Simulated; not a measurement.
Geometry (Å), basis def2-TZVPD:
```xyz
5

Cd    -0.26720    -0.16243    -0.22078
C      1.35646     0.82460     1.12081
H      1.86112     0.00486     1.62417
H      0.81830     1.47429     1.80514
H      2.00719     1.36987     0.44312
```

Output of a run of the program:

```
WARN dft: RAYON_NUM_THREADS=1 ignored (pool sized by the plan → 1); use --threads N
Functional definition: wB97X-V
integrals: 0.04 GiB planned
712 factors; their error is unknown
integrals: 0.07 GiB planned
235 factors; integrals over basis functions are off by at most 8.4e-6 eV
mean field: 0.55 GiB planned
mean field evaluation 1: about -5644.9734 eV, gradient 2.8e1 eV
mean field evaluation 2: about -5645.6397 eV, gradient 2.7e1 eV
mean field evaluation 4: about -5649.0273 eV, gradient 1.1e0 eV
mean field evaluation 8: about -5649.0452 eV, gradient 4.0e-2 eV
mean field evaluation 16: about -5649.0867 eV, gradient 5.8e-4 eV
mean field -5649.08670519 eV, -207.6001073274 hartree, gradient 2.9e-5 eV, S^2 0.766869; 0 other end points of the search recorded, 0 dependent functions left out
the calculation of the forces begins
reference -5649.08670478 eV, -207.6001073122 hartree; 15, 14 occupied and 89, 90 virtual orbitals, 712 factors
Total energy: -5649.08670478 eV, -207.6001073122 hartree
Atom 0 at    -0.267196    -0.162430    -0.220777 Å, force     0.354002     0.215185     0.292504 eV/Å
Atom 1 at     1.356464     0.824602     1.120814 Å, force    -0.555797    -0.337784    -0.459248 eV/Å
Atom 2 at     1.861118     0.004856     1.624170 Å, force     0.088273    -0.025557     0.079012 eV/Å
Atom 3 at     0.818302     1.474295     1.805145 Å, force     0.014964     0.077749     0.091749 eV/Å
Atom 4 at     2.007191     1.369868     0.443122 Å, force     0.098557     0.070407    -0.004017 eV/Å
Dipole moment:    -0.022933    -0.013941    -0.018949 e Å
```

Write an input that produces this run.

This is not unique; one that fits is 
Input:
```yaml
crystal:
  periodic: [false, false, false]
  atoms:
    - {symbol: Cd, position_ang: [-0.26719570, -0.16242977, -0.22077750]}
    - {symbol: C, position_ang: [1.35646363, 0.82460186, 1.12081387]}
    - {symbol: H, position_ang: [1.86111821, 0.00485552, 1.62416967]}
    - {symbol: H, position_ang: [0.81830230, 1.47429464, 1.80514496]}
    - {symbol: H, position_ang: [2.00719141, 1.36986754, 0.44312216]}
basis:
  gaussian:
    orbitals: def2-TZVPD
hamiltonian:
  xc: {name: wB97X-V}
magnetization: {spin_polarized: true, initial_magnetization: 1}
output: {forces: true}
```
